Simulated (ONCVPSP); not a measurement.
**Before and after: ONCV potential for Ra**

```json
{
  "Element": "Ra",
  "Generator": "ONCVPSP 4.0.1",
  "Type": "optimised norm-conserving Vanderbilt (ONCV)",
  "Functional": "PBE",
  "Relativity": "scalar-relativistic",
  "Frozen core": "[Xe] 4f14 5d10",
  "Valence charge": "10",
  "Reference configuration": "6s2 6p6 7s2",
  "Partial waves": "6s+7s: rc 2.40 bohr, ncon 3, nbas 6, qcut 4.5 1/bohr, 2 projectors; 6p: rc 3.00 bohr, ncon 3, nbas 8, qcut 3.8 1/bohr, 2 projectors, debl 3.5 Ha; d scattering state at 0.25 Ha: rc 3.25 bohr, ncon 4, nbas 9, qcut 3.3 1/bohr, 2 projectors, debl 0.5 Ha",
  "Local potential": "polynomial inside 1.90 bohr (lpopt 4, dvloc0 -1 Ha)",
  "Core correction": "Teter function, fcfact 4.5, rcfact 1.75"
}
```

In the d channel the program set the typed energies aside and used 0.050, 0.550 Ha.

All-electron outer shells of the reference configuration (PBE, scalar-relativistic, ld1.x):

| shell | level (eV) | outermost node (bohr) | outermost maximum (bohr) |
| --- | --- | --- | --- |
| 6s | -34.97 | 0.86 | 1.53 |
| 6p | -16.58 | 0.98 | 1.84 |
| 7s | -3.28 | 2.00 | 4.10 |

Change: s: qcut 3.4; p: qcut 2.9; d: qcut 2.5.

Cutoffs: the cutoffs (Ha) at which the residual kinetic energy of the hardest occupied pseudo-wave falls to 1 and 0.1 mHa per electron; they do not see the model core or the augmentation charge, which bear on the density cutoff. Errors are all-electron minus pseudo energies relative to the spin-unpolarised reference configuration.

Q: How do hardness, ghosts and transferability respond?

A: The potential gets neither clearly harder nor softer (7.5 Ha and 9.0 Ha → 5.6 Ha and 17 Ha); the errors of the 4 common tests hardly move; the range in which the s phases agree narrows (upper end 2.4 → 0.9); neither file shows a bound ghost.

| quantity | base | changed |
| --- | --- | --- |
| cutoff, loose | 7.5 Ha | 5.6 Ha |
| cutoff, tight | 9.0 Ha | 17 Ha |
| loose cutoff by channel | s 7.5 Ha, p 3.5 Ha | s 5.6 Ha, p 3.5 Ha |
| bound ghosts | none | none |
| GHOST(+) flags under 300 eV | s at 74.1 eV | s at 53.6 eV |
| error for 6s2 6p6 7s1, meV [ΔE 5.45 eV] | -12 | -13 |
| error for 6s2 6p6 7s0, meV [ΔE 15.59 eV] | -97 | -102 |
| error for 6s2 6p6 7s1.5, meV [ΔE 2.17 eV] | -2.1 | -2.2 |
| error for 6s2 6p6 7s0 7p1, meV [ΔE 8.50 eV] | -23 | -22 |
| s: phases at 2.44 bohr within 0.05 rad from the reference energy up to (Ha; the scan ends near 5) | 2.4 | 0.9 |
| p: phases at 3.04 bohr within 0.05 rad from the reference energy up to (Ha; the scan ends near 5) | 0.4 | 0.4 |
| d: phases at 3.31 bohr within 0.05 rad from the reference energy up to (Ha; the scan ends near 5) | n/a | n/a |
| rms error of d²Exc/dni dnj with the model core, mHa | 4.00 | 4.04 |

Two timed runs behind this took 4 s of wall time each, on one thread (processor not recorded).
